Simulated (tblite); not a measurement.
Compound: C₅H₈NO (doublet state).
Cartesian coordinates in Å at the GFN2-xTB level; atoms count from 1:
```
atom  x, y, z in Å
C1     2.583    0.742   -0.160
C2     2.150   -0.547   -0.066
C3     0.833   -0.982    0.017
N4    -0.246   -0.143    0.019
C5    -1.553   -0.560    0.095
C6    -2.538    0.586    0.080
O7    -1.858   -1.731    0.166
H8     3.631    0.968   -0.219
H9     1.914    1.585   -0.180
H10    2.896   -1.330   -0.051
H11    0.582   -2.027    0.088
H12   -0.056    0.848   -0.041
H13   -3.547    0.191    0.140
H14   -2.433    1.161   -0.838
H15   -2.361    1.246    0.928
```

Level: GFN2-xTB in tblite, geometry and Hessian alike; calculated harmonic values, unscaled, isolated species. The method is semi-empirical: single wavenumbers can be off by several per cent or more. One conformer, not necessarily the lowest. Open shells enter through the occupations alone, without spin polarisation, and single modes of such species can be off by tens of per cent.

Harmonic wavenumbers (cm⁻¹): 76.7, 102.3, 134.9, 137.5, 270.8, 291.3, 394.6, 534.6, 544.7, 561.7, 609.7, 630.4, 754.5, 766.8, 940.8, 951.9, 978.8, 999.5, 1024.7, 1091.5, 1167.9, 1228.9, 1293.4, 1305.9, 1373.6, 1406.0, 1457.3, 1469.3, 1483.9, 1515.5, 1729.0, 3016.6, 3020.8, 3072.3, 3073.1, 3104.1, 3120.7, 3154.5, 3418.4.

A = 6699, B = 1402, C = 1168 MHz; mass 98.061 u (most abundant isotopes); point group Cs, symmetry number 1; spin multiplicity 2.

Task: Zero-point energy?

Result: ½Σν̃ = 26104 cm⁻¹ = 74.64 kcal/mol.

Task: What is S at 400 K and 1 bar for an ideal gas of classical rigid rotors and harmonic oscillators?

Result: Translation 41.15, rotation 28.65, vibration 28.79, spin (R ln 2) 1.38: S = 100.0 cal/(mol K).

Task: And Cp and H(400 K) − H(0)?

Result: Cp = 38.67 cal/(mol K), of which vibrations give 30.72 (their classical limit is 39 R = 77.5); H(400 K) − H(0) = 9.33 kcal/mol without the zero-point energy, 6.15 from vibrations.

Task: What must be added to the electronic energy to get the Gibbs energy at 400 K and 1 bar?

Result: ZPE + [H(400 K) − H(0)] − T·S = 74.64 + 9.33 − 39.98 = 43.99 kcal/mol.

Task: Which modes carry the vibrational entropy at 400 K?

Result: 76.7 cm⁻¹: 4.55; 102.3 cm⁻¹: 3.99; 134.9 cm⁻¹: 3.44; 137.5 cm⁻¹: 3.41; 270.8 cm⁻¹: 2.12; 291.3 cm⁻¹: 1.98 cal/(mol K); the other 33 give 9.30 together.

Task: Blend soft modes into free rotors: weight 1/[1 + (100 cm⁻¹/ν̃)⁴] for the oscillator and the rest for a rotor with moment μB/(μ + B), μ = h/(8π²ν), B = 10⁻⁴⁴ kg m². What vibrational entropy results?

Result: 27.27 cal/(mol K) in place of 28.79, which changes −T·S at 400 K by +0.61 kcal/mol.

Task: How do the functions run with temperature in this model?

Result: 
```json
{"T (K)": "100", "S (cal/(mol K))": "65.7", "Cp (cal/(mol K))": "15.9", "H − H(0) (kcal/mol)": "1.15", "G − H(0) (kcal/mol)": "-5.42", "ln q(vib)": "1.01"}
{"T (K)": "200", "S (cal/(mol K))": "79.0", "Cp (cal/(mol K))": "23.3", "H − H(0) (kcal/mol)": "3.11", "G − H(0) (kcal/mol)": "-12.69", "ln q(vib)": "2.89"}
{"T (K)": "300", "S (cal/(mol K))": "89.9", "Cp (cal/(mol K))": "31.2", "H − H(0) (kcal/mol)": "5.83", "G − H(0) (kcal/mol)": "-21.15", "ln q(vib)": "4.81"}
{"T (K)": "500", "S (cal/(mol K))": "109.3", "Cp (cal/(mol K))": "45.1", "H − H(0) (kcal/mol)": "13.53", "G − H(0) (kcal/mol)": "-41.12", "ln q(vib)": "8.68"}
{"T (K)": "800", "S (cal/(mol K))": "133.7", "Cp (cal/(mol K))": "58.4", "H − H(0) (kcal/mol)": "29.23", "G − H(0) (kcal/mol)": "-77.69", "ln q(vib)": "14.28"}
{"T (K)": "1000", "S (cal/(mol K))": "147.3", "Cp (cal/(mol K))": "64.2", "H − H(0) (kcal/mol)": "41.52", "G − H(0) (kcal/mol)": "-105.82", "ln q(vib)": "17.77"}
```

q(vib) and H(0) count from the zero-point level.

Hindered rotation and anharmonicity are outside this model. Other conformers, if any are populated, would add a mixing term that is left out.

The GFN2-xTB harmonic vibrations run behind this (15 atoms in its input) took 0.53 s of wall time on one thread of Arm Neoverse N1. The host was shared with other jobs.
